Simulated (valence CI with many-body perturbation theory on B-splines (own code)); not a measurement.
Bh⁷³⁺: electric-dipole lines

Computed by valence CI with perturbative core correlation (CI+MBPT): six valence electrons over a frozen Dirac-Fock core [Ar] 3d10, radial functions for each j: 9 s, 9 p, 8 d, 6 f, 3 g, 1 h, with the one-electron correlation potential Σ1, the two-electron term Σ2, the three-electron term Σ3, Breit, model QED; selected CI, second order for the rest, scaled by the run's own slope (own B-spline code, finite nucleus).

The last digits are not significant, and no measured levels were compared; by estimate large intervals hold to a few tenths of a per cent, small ones and those within an open d or f shell to about a per cent. Among the levels kept, up to 720 cm⁻¹ of a level comes from second order outside the variational space, and about a tenth of that is noise between levels of different J, which matters for small intervals.

Lines 101 to 150 of 176 in falling wavelength, among levels below 8349.1 × 10³ cm⁻¹, chosen from the strongest by gf and those to the six lowest levels. Wavelengths and rates use the calculated energies. Electric multipoles are in the length gauge with retardation, E1 and E2 with the static RPA response of the core. Weak lines are less certain than strong ones. Lines between different terms over intervals too small for the method are left out, as are lines whose strength nearly cancels. The highest levels of a list are the least certain.

Levels are named by their leading jj configuration (3d3/2^4 stands for four electrons in 3d with j = 3/2), which in mixed levels can hold well under half, so a name can repeat and another be missing. Letters in brackets count levels of one name in rising energy.

```tsv
λ vac (nm)	Upper	Lower	A (s⁻¹)	S (a.u.) with core polarisation	S without
3.410	(4s^2 4p1/2^2 4p3/2 4f7/2) J=5	(4s^2 4p1/2^2 4p3/2 4d5/2) J=4	7.65e+11	1.65e-01	1.70e-01
3.406	(4s^2 4p1/2^2 4p3/2 4f7/2) J=3	(4s^2 4p1/2^2 4p3/2 4d5/2) J=4	3.88e+09	5.29e-04	5.48e-04
3.389	(4s^2 4p1/2^2 4p3/2 4f7/2) J=4	(4s^2 4p1/2^2 4p3/2 4d5/2) J=4	1.73e+11	3.00e-02	3.11e-02
3.362	(4s^2 4p1/2^2 4p3/2 4f7/2) J=2	(4s^2 4p1/2^2 4p3/2 4d5/2) J=2	2.69e+11	2.53e-02	2.62e-02
2.972	(4s^2 4p1/2^2 4d5/2^2) J=2	(4s^2 4p1/2^2 4p3/2 4d5/2) J=1	1.08e+12	6.97e-02	7.24e-02
2.961	(4s^2 4p1/2^2 4d3/2 4d5/2) J=3	(4s^2 4p1/2^2 4p3/2 4d3/2) J=3	3.86e+11	3.46e-02	3.59e-02
2.950	(4s^2 4p1/2^2 4d5/2^2) J=4	(4s^2 4p1/2^2 4p3/2 4d5/2) J=3	2.91e+12	3.32e-01	3.44e-01
2.939	(4s^2 4p1/2^2 4d3/2 4d5/2) J=4	(4s^2 4p1/2^2 4p3/2 4d3/2) J=3	3.77e+11	4.25e-02	4.42e-02
2.931	(4s^2 4p1/2 4p3/2^2 4d3/2) J=2 [a]	(4s^2 4p1/2^2 4d3/2^2) J=2	4.63e+09	2.87e-04	2.98e-04
2.928	(4s^2 4p1/2^2 4p3/2 4d5/2) J=2	(4s^2 4p1/2^2 4p3/2^2) J=2	1.07e+12	6.62e-02	6.87e-02
2.923	(4s^2 4p1/2^2 4d5/2^2) J=2	(4s^2 4p1/2^2 4p3/2 4d5/2) J=3	4.05e+11	2.50e-02	2.60e-02
2.913	(4s^2 4p1/2^2 4d3/2 4d5/2) J=2	(4s^2 4p1/2^2 4p3/2 4d3/2) J=3	2.60e+10	1.59e-03	1.65e-03
2.911	(4s^2 4p1/2^2 4d3/2 4d5/2) J=3	(4s^2 4p1/2^2 4p3/2 4d3/2) J=2	6.41e+11	5.46e-02	5.67e-02
2.911	(4s^2 4p1/2^2 4d3/2 4d5/2) J=2	(4s^2 4p1/2^2 4p3/2 4d3/2) J=1	4.78e+11	2.91e-02	3.02e-02
2.887	(4s^2 4p1/2 4p3/2^2 4d3/2) J=3 [a]	(4s^2 4p1/2^2 4d3/2^2) J=2	1.84e+10	1.53e-03	1.58e-03
2.887	(4s^2 4p1/2 4p3/2^3) J=1	(4s^2 4p1/2^2 4p3/2 4d3/2) J=1	8.92e+09	3.18e-04	3.29e-04
2.876	(4s^2 4p1/2 4p3/2^3) J=1	(4s^2 4p1/2^2 4p3/2 4d3/2) J=0	4.59e+09	1.62e-04	1.68e-04
2.875	(4s^2 4p1/2^2 4d3/2 4d5/2) J=1	(4s^2 4p1/2^2 4p3/2 4d3/2) J=1	7.78e+11	2.74e-02	2.84e-02
2.873	(4s^2 4p1/2^2 4d5/2^2) J=0	(4s^2 4p1/2^2 4p3/2 4d5/2) J=1	3.44e+12	4.03e-02	4.18e-02
2.872	(4s^2 4p1/2^2 4p3/2 4d5/2) J=1	(4s^2 4p1/2^2 4p3/2^2) J=0	1.68e+12	5.90e-02	6.12e-02
2.865	(4s^2 4p1/2^2 4d3/2 4d5/2) J=2	(4s^2 4p1/2^2 4p3/2 4d3/2) J=2	8.05e+11	4.67e-02	4.85e-02
2.864	(4s^2 4p1/2^2 4d3/2 4d5/2) J=1	(4s^2 4p1/2^2 4p3/2 4d3/2) J=0	8.33e+11	2.90e-02	3.01e-02
2.856	(4s^2 4p1/2 4p3/2^3) J=2	(4s^2 4p1/2^2 4p3/2 4d3/2) J=3	1.25e+10	7.16e-04	7.45e-04
2.854	(4s^2 4p1/2 4p3/2^3) J=2	(4s^2 4p1/2^2 4p3/2 4d3/2) J=1	2.52e+11	1.45e-02	1.50e-02
2.842	(4s^2 4p1/2 4p3/2^3) J=1	(4s^2 4p1/2^2 4p3/2 4d3/2) J=2	5.45e+08	1.85e-05	1.92e-05
2.830	(4s^2 4p1/2^2 4d3/2 4d5/2) J=1	(4s^2 4p1/2^2 4p3/2 4d3/2) J=2	1.00e+11	3.36e-03	3.49e-03
2.819	(4s^2 4p1/2^2 4p3/2 4d5/2) J=3	(4s^2 4p1/2^2 4p3/2^2) J=2	2.97e+12	2.30e-01	2.38e-01
2.815	(4s^2 4p1/2^2 4d5/2^2) J=2	(4s^2 4p1/2^2 4p3/2 4d5/2) J=2	1.97e+12	1.08e-01	1.13e-01
2.810	(4s^2 4p1/2 4p3/2^3) J=2	(4s^2 4p1/2^2 4p3/2 4d3/2) J=2	2.85e+09	1.56e-04	1.63e-04
2.786	(4s^2 4p1/2^2 4d5/2^2) J=4	(4s^2 4p1/2^2 4p3/2 4d5/2) J=4	7.47e+11	7.17e-02	7.45e-02
2.783	(4s^2 4p1/2 4p3/2^2 4d3/2) J=2 [b]	(4s^2 4p1/2^2 4d3/2^2) J=2	8.24e+09	4.38e-04	4.55e-04
2.779	(4s^2 4p1/2^2 4p3/2 4f5/2) J=3	(4s^2 4p1/2^2 4p3/2 4d3/2) J=3	8.42e+10	6.24e-03	6.47e-03
2.776	(4s^2 4p1/2 4p3/2^2 4d3/2) J=1 [b]	(4s^2 4p1/2^2 4d3/2^2) J=0	3.40e+11	1.08e-02	1.12e-02
2.776	(4s^2 4p1/2^2 4p3/2 4d5/2) J=1	(4s^2 4p1/2^2 4p3/2^2) J=2	1.94e+11	6.13e-03	6.37e-03
2.775	(4s^2 4p1/2^2 4d3/2 4f5/2) J=2	(4s^2 4p1/2^2 4d3/2^2) J=2	7.60e+11	4.01e-02	4.16e-02
2.735	(4s^2 4p1/2^2 4p3/2 4f5/2) J=3	(4s^2 4p1/2^2 4p3/2 4d3/2) J=2	1.83e+12	1.30e-01	1.35e-01
2.730	(4s^2 4p1/2^2 4p3/2 4f5/2) J=2	(4s^2 4p1/2^2 4p3/2 4d3/2) J=3	5.17e+10	2.59e-03	2.70e-03
2.728	(4s^2 4p1/2^2 4p3/2 4f5/2) J=2	(4s^2 4p1/2^2 4p3/2 4d3/2) J=1	1.15e+12	5.78e-02	6.01e-02
2.724	(4s^2 4p1/2^2 4p3/2 4f5/2) J=1	(4s^2 4p1/2^2 4p3/2 4d3/2) J=1	5.83e+11	1.74e-02	1.81e-02
2.719	(4s^2 4p1/2 4p3/2^2 4d3/2) J=3 [b]	(4s^2 4p1/2^2 4d3/2^2) J=2	9.01e+11	6.26e-02	6.50e-02
2.715	(4s^2 4p1/2^2 4d3/2 4f5/2) J=1	(4s^2 4p1/2^2 4d3/2^2) J=0	9.88e+11	2.93e-02	3.04e-02
2.715	(4s^2 4p1/2^2 4p3/2 4f5/2) J=1	(4s^2 4p1/2^2 4p3/2 4d3/2) J=0	6.76e+11	2.00e-02	2.08e-02
2.688	(4s^2 4p1/2^2 4p3/2 4f5/2) J=4	(4s^2 4p1/2^2 4p3/2 4d3/2) J=3	2.92e+12	2.52e-01	2.62e-01
2.688	(4s^2 4p1/2^2 4p3/2 4f5/2) J=2	(4s^2 4p1/2^2 4p3/2 4d3/2) J=2	2.12e+11	1.01e-02	1.05e-02
2.684	(4s^2 4p1/2^2 4p3/2 4f5/2) J=1	(4s^2 4p1/2^2 4p3/2 4d3/2) J=2	7.38e+10	2.11e-03	2.20e-03
2.679	(4s^2 4p1/2 4p3/2^2 4d3/2) J=1 [b]	(4s^2 4p1/2^2 4d3/2^2) J=2	4.50e+10	1.28e-03	1.33e-03
2.676	(4s^2 4p1/2^2 4d3/2 4f5/2) J=3	(4s^2 4p1/2^2 4d3/2^2) J=2	1.34e+12	8.87e-02	9.21e-02
2.675	(4s^2 4p1/2 4p3/2^2 4d3/2) J=2 [c]	(4s^2 4p1/2^2 4d3/2^2) J=2	6.63e+10	3.13e-03	3.26e-03
2.623	(4s^2 4p1/2^2 4d3/2 4f5/2) J=1	(4s^2 4p1/2^2 4d3/2^2) J=2	1.30e+11	3.48e-03	3.62e-03
2.512	(4s^2 4p1/2^2 4p3/2 4f7/2) J=3	(4s^2 4p1/2^2 4p3/2 4d3/2) J=3	3.61e+09	1.98e-04	2.05e-04
```

The calculation behind this took 13 min of wall time on one thread of Intel Xeon at 2.3 GHz. The host was shared with other jobs.
